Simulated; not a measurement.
`[AlH2][SiH2][ZnH]` + `C[Se][SiH2]O` → `O[SiH2][SiH2][ZnH]` + `C[Se][AlH2]`  (redistribution)

Calculated with an electronic-structure code (gas phase, PBE0-D4/def2-TZVP geometries, no zero-point term in ΔE). CCSD(T)/CBS adds triple-zeta CCSD(T) − MP2 to the extrapolated MP2 energy (def2 sets, frozen cores). DFT in def2-TZVPP. B3LYP here is the variant with VWN-RPA as its local correlation; programs differ in this. For Se outer-core shells are correlated without core-valence functions, which leaves a few kJ/mol of doubt a bond. Scalar relativity is left out up to krypton. One conformer a species, not always the lowest.

`[AlH2][SiH2][ZnH]`:

Cartesian coordinates in Å:
```
Al 0.089 0.557 -1.748
Si -0.525 -0.667 0.262
Zn 0.620 0.132 2.186
H -0.677 1.894 -2.144
H 1.329 0.096 -2.630
H -0.218 -2.123 0.112
H -1.994 -0.554 0.521
H 1.375 0.665 3.439
```

`C[Se][SiH2]O`:

```xyz
10

C    -1.307    1.196   -0.277
Se    0.612    1.418   -0.601
Si    1.199   -0.703   -0.127
O     0.842   -1.060    1.443
H    -1.473    0.884    0.752
H    -1.725    0.473   -0.974
H    -1.764    2.170   -0.443
H     2.657   -0.774   -0.394
H     0.466   -1.667   -0.995
H     0.492   -1.936    1.615
```

`O[SiH2][SiH2][ZnH]`:

```xyz
10

O     0.256    2.030   -0.956
Si   -0.836    1.174   -0.051
Si    0.111   -0.703    0.988
Zn    1.217   -2.184   -0.506
H     0.603    1.612   -1.745
H    -1.352    2.148    0.944
H    -1.977    0.712   -0.898
H     1.050   -0.239    2.053
H    -1.007   -1.415    1.680
H     1.935   -3.135   -1.508
```

`C[Se][AlH2]`:

Cartesian coordinates in Å:
```
C 1.361 -0.224 -0.433
Se -0.329 -1.203 -0.636
Al -1.721 0.223 0.512
H 1.738 0.012 -1.426
H 2.066 -0.867 0.090
H 1.206 0.693 0.132
H -1.072 1.528 1.135
H -3.249 -0.163 0.625
```

Is it downhill or uphill in electronic energy at CCSD(T)/CBS, and by how much? (Best estimate.)

The program gave: Downhill: ΔE = -39.2 kJ/mol.

What do these levels give: PBE-D4, r2SCAN-D4, PBE0-D4, B3LYP-D4, ωB97X-V, ωB97M-V, B2PLYP, r2SCAN, SCS-MP2/def2-TZVPP, HF/def2-QZVPP, HF/CBS(def2), CCSD/CBS(def2)? (Estimate.)

The calculation gave: PBE-D4 -38.2, r2SCAN-D4 -40.1, PBE0-D4 -38.2, B3LYP-D4 -40.9, ωB97X-V -39.5, ωB97M-V -40.1, B2PLYP -41.3, r2SCAN -40.2, SCS-MP2/def2-TZVPP -40.2, HF/def2-QZVPP -42.6, HF/CBS(def2) -42.5, CCSD/CBS(def2) -39.4 kJ/mol.

Largest T1 diagnostic among the species: 0.015.

In def2-TZVPP, CCSD(T) changes the Hartree–Fock value by +3.5 kJ/mol (the triples alone add +0.2 kJ/mol) and MP2 changes it by +3.4 kJ/mol.

Wall-clock times of runs on species here (8 to 10 atoms): PBE-D4/def2-TZVPP single point (4 runs), 2 to 3.1 s each on 2 to 4 threads; r2SCAN-D4/def2-TZVPP single point (4 runs), 3.4 to 6 s each on 2 to 4 threads; B97M-V/def2-TZVPP single point (3 runs), 6.5 to 13 s each on 2 to 4 threads; CCSD(T)/def2-QZVPP single point, 15 s on one NVIDIA H100 GPU, with 2 threads; PBE0-D4/def2-TZVP relaxation (4 runs), 15 to 55 s each on 2 to 4 threads; PBE0-D4/def2-TZVP vibrational analysis (3 runs), 93 s to 3 min each on 2 to 4 threads. They ran on various AMD EPYC and Arm Neoverse processors (where recorded). Some hosts and some GPUs were shared, so the times are rough. The program was a development build.
